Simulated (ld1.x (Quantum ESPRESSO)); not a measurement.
**Which change was made? (Cm, PAW)**

| Property | Result |
| --- | --- |
| Element | Cm (Z = 96) |
| Generator | ld1.x (Quantum ESPRESSO) 7.5 |
| Type | PAW |
| Functional | PBE |
| Relativity | scalar-relativistic |
| Frozen core | [Xe] 4f14 5d10 |
| Valence charge | 18 |
| Reference configuration | 5f7 6s2 6p6 6d1 7s2 7p0 |
| Partial waves | 6s (bound): rcut 1.95, rcutus 2.25 bohr; 7s (bound): rcut 1.95, rcutus 2.25 bohr; 6p (bound): rcut 2.30, rcutus 3.10 bohr; 7p (bound, empty): rcut 2.30, rcutus 3.10 bohr; 6d (bound): rcut 3.20, rcutus 4.05 bohr; 6d channel at 1.25 Ry: rcut 3.20, rcutus 4.05 bohr; 5f (bound): rcut 0.80, rcutus 1.05 bohr; 5f channel at 0.45 Ry: rcut 0.80, rcutus 1.05 bohr |
| Local potential | all-electron potential smoothed inside 1.70 bohr (lloc = -2) |
| Core correction | a·sin(br)/r model core, default radius (ld1.x builds one for every PAW set, though the input has nlcc=.false.) |
| Augmentation charge | PSQ, inside the norm-conserving radii |

Cutoffs, loose and tight: the cutoffs (Ry, on a coarse ladder) from which the occupation-weighted sum of valence levels, in a spherical-Bessel basis at the reference potential, stays within 10 and 1 mRy of its value at 400 Ry. They do not see the model core or the augmentation charge, which bear on the density cutoff. Test errors are all-electron minus pseudo excitation energies from the reference, over the configurations 5f7 6s2 6p6 6d1 7s1 7p0; 5f7 6s2 6p6 6d1 7s0 7p0; 5f7 6s2 6p6 6d0 7s0 7p0; 5f6 6s2 6p6 6d2 7s2 7p0; 5f8 6s2 6p6 6d1 7s0 7p0; 5f7 6s2 6p6 6d2 7s1 7p0; 5f8 6s2 6p6 6d0 7s1 7p0; variants that change the core or the reference have their own tests. The largest error is taken over the tests solved by every variant that gives reliable tests at all, those not shown here included: 5f7 6s2 6p6 6d0 7s0 7p0; 5f7 6s2 6p6 6d1 7s0 7p0; 5f7 6s2 6p6 6d1 7s1 7p0.

The base gives: outcome: generated, overlap not positive; bound ghosts: not determined (overlap not positive); largest test error (meV): +15.

After one change the result is: outcome: generated; cutoff, loose: 160 Ry; cutoff, tight: 260 Ry; bound ghosts: none; largest test error (meV): -23. Which change was it?
A. type ultrasoft; local potential all-electron potential smoothed inside 3.60 bohr (lloc = -1); core correction none
B. all radii but the core radius scaled by about 1.14 (s 2.56, p 3.52, d 4.60, f 1.20 bohr, rcut 2.22/2.62/3.64/0.90); local potential all-electron potential smoothed inside 1.94 bohr (lloc = -2)
C. waves 6p (bound): rcut 2.30, rcutus 3.92 bohr; 7p (bound): rcut 2.30, rcutus 3.92 bohr

C. The others give: all radii but the core radius scaled by about 1.14 (s 2.56, p 3.52, d 4.60, f 1.20 bohr, rcut 2.22/2.62/3.64/0.90); local potential all-electron potential smoothed inside 1.94 bohr (lloc = -2) → outcome: failed: new_paw_hamiltonian: negative rho | type ultrasoft; local potential all-electron potential smoothed inside 3.60 bohr (lloc = -1); core correction none → outcome: failed: compute_chi: n is too large. A file whose overlap is not positive is unfit for use, and its test errors describe a broken file.

Time and hardware: 4 timed runs behind this (2 unconverged or failed) lasted 0.22 to 4.3 s of wall time each, on one thread (processor not recorded).
